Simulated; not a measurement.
Reaction (germylene formation by 1,1-elimination): `N#[C][GeH]([Cl])[Cl]` → `[Cl][Ge][Cl]` + `C#N`

Gas-phase electronic energies from the program, PBE0-D4/def2-TZVP geometries. CBS: MP2 limit from def2 TZ/QZ plus the TZ coupled-cluster correction, frozen cores. This one scheme is used for every species. DFT in def2-TZVPP. HSE06 is defined as in plane-wave codes. For Ge outer-core shells are correlated without core-valence functions, which leaves a few kJ/mol of doubt a bond. Scalar relativity is left out up to krypton.

`N#[C][GeH]([Cl])[Cl]`:

```xyz
6

N    -1.599    1.306   -1.477
C    -0.856    0.744   -0.801
Ge    0.401   -0.154    0.331
Cl    1.322   -1.665   -0.839
Cl   -0.707   -1.046    1.906
H     1.438    0.816    0.880
```

`[Cl][Ge][Cl]`:

```xyz
3

Cl   -0.809   -1.000    1.165
Ge    0.268   -0.578   -0.684
Cl    0.541    1.577   -0.481
```

`C#N`:

Z-matrix (Å, degrees):
```
C
N 1 1.146
H 1 1.069 2 180.0
```

| level | ΔE (kJ/mol) | difference from CCSD(T)/CBS |
| --- | --- | --- |
| PBE-D4 | 32.0 | -16.2 |
| HSE06-D4 | 52.6 | 4.4 |
| B2PLYP | 39.6 | -8.6 |
| BHLYP | 38.8 | -9.4 |
| RPA@PBE/def2-TZVPP | 58.4 | 10.2 |
| HF/def2-SVP | 55.3 | 7.1 |
| CCSD(T)/def2-SVP | 62.6 | 14.4 |
| SCS-MP2/def2-TZVPP | 71.2 | 23.0 |
| HF/def2-QZVPP | 48.0 | -0.2 |
| CCSD/CBS(def2) | 46.9 | -1.3 |
| CCSD(T)/CBS | 48.2 | 0 |

(1) What do rigid-rotor, harmonic-oscillator terms from PBE0-D4/def2-TZVP frequencies (298.15 K, 1 bar) make of the CCSD(T)/CBS value? (Estimate.)

Largest T1 diagnostic among the species: 0.014.

Answers

(1) The program gave: ΔZPE = -1.4 kJ/mol, ΔH = +49.2 kJ/mol, ΔS = 143 J/(mol·K), ΔG = +6.6 kJ/mol.

Leaving LDA and LC-ωPBE aside and taking each functional with its dispersion term where it has one, the values, not all of them listed here, spread over 69.9 kJ/mol, from BLYP-D4 to PBE-QIDH. LDA lies +34.9 kJ/mol from PBE without D4. At CCSD(T), def2-SVP lies +14.4 kJ/mol from the extrapolated value and def2-TZVPP +20.4 kJ/mol.

CCSD(T)/CBS has its own doubt, a few kJ/mol and more with outer-core shells, so smaller differences from it don't rank the levels.

Wall times of runs on species here (3 to 6 atoms): BLYP-D4/def2-TZVPP single point (3 runs), 0.3 to 0.7 s each; PBE-D4/def2-TZVPP single point (3 runs), 0.35 to 0.85 s each; PBE0-D4/def2-TZVPP single point (3 runs), 0.3 to 1.1 s each; CCSD(T)/def2-TZVPP single point (3 runs), 0.6 to 27 s each; PBE0-D4/def2-TZVP relaxation (3 runs), 1.3 to 7.5 s each; CCSD(T)/def2-QZVPP single point (2 runs), 3.6 to 16 s each. They ran on 2 to 4 threads of AMD EPYC 9R45 or Arm Neoverse V1 (where recorded). Some hosts were shared with other jobs. The program was a development build.
